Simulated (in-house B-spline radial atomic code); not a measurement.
Ionisation energies with and without relativity, with size and susceptibility from the Dirac run. Dirac energy differences include first-order Breit, QED and recoil terms. NIST's values go from ground level to ground level; the uncertainty of those that are theory runs from under 0.1 % in few-electron ions to several per cent in heavy many-electron ones. Computed with a radial B-spline atomic code at the basis-set limit: non-relativistic Hartree-Fock and Dirac-Hartree-Fock, averages of the configuration (point nuclei without relativity, finite nuclei with it).

For ions that NIST doesn't list, the configuration is carried over from the isoelectronic series.

```csv
ion,configuration,configuration after,ionisation non-relativistic (eV),ionisation Dirac Breit and QED (eV),tabulated value (eV),radius at density 0.001 (bohr),diamagnetic susceptibility (10⁻⁶ cm³/mol)
Cr2+,[Ar] 3d4,[Ar] 3d3,28.94,28.75,30.959,3.058,-12.988
Co2+,[Ar] 3d7,[Ar] 3d6,?,?,?,?,?
Ni2+,[Ar] 3d8,[Ar] 3d7,?,?,?,?,?
Pd2+,[Kr] 4d8,[Kr] 4d7,33.01,32.50,32.93,3.313,-23.807
Te2+,[Kr] 4d10 5s2 5p2,[Kr] 4d10 5s2 5p1,26.14,26.27,27.84,3.963,-32.205
Ho2+,[Xe] 4f11,[Xe] 4f10,25.42,20.89,22.79,3.328,-29.397
Ra2+,[Xe] 4f14 5d10 6s2 6p6,[Xe] 4f14 5d10 6s2 6p5,32.43,33.29,31,3.934,-45.99
Fl2+,[Rn] 5f14 6d10 7s2,[Rn] 5f14 6d10 7s1,?,?,-,?,?
Mc2+,[Rn] 5f14 6d10 7s2 7p1,[Rn] 5f14 6d10 7s2,20.81,22.38,-,4.016,-52.682
Lv2+,[Rn] 5f14 6d10 7s2 7p2,[Rn] 5f14 6d10 7s2 7p1,22.50,24.25,-,4.17,-55.291
```

Task: Fill in the row of Co2+.

Result: ionisation non-relativistic (eV): 33.38; ionisation Dirac Breit and QED (eV): 33.13; tabulated value (eV): 33.5; radius at density 0.001 (bohr): 2.922; diamagnetic susceptibility (10⁻⁶ cm³/mol): -12.388.

Task: Fill in the row of Ni2+.

Result: ionisation non-relativistic (eV): 34.78; ionisation Dirac Breit and QED (eV): 34.50; tabulated value (eV): 35.187; radius at density 0.001 (bohr): 2.875; diamagnetic susceptibility (10⁻⁶ cm³/mol): -12.151.

Task: Fill in the row of Fl2+.

Result: ionisation non-relativistic (eV): 23.68; ionisation Dirac Breit and QED (eV): 33.60; radius at density 0.001 (bohr): 3.719; diamagnetic susceptibility (10⁻⁶ cm³/mol): -49.193.

Cost: 40 timed runs behind this took 0.04 to 2.4 s of wall time each (median 0.66 s), on one thread (processor not recorded).
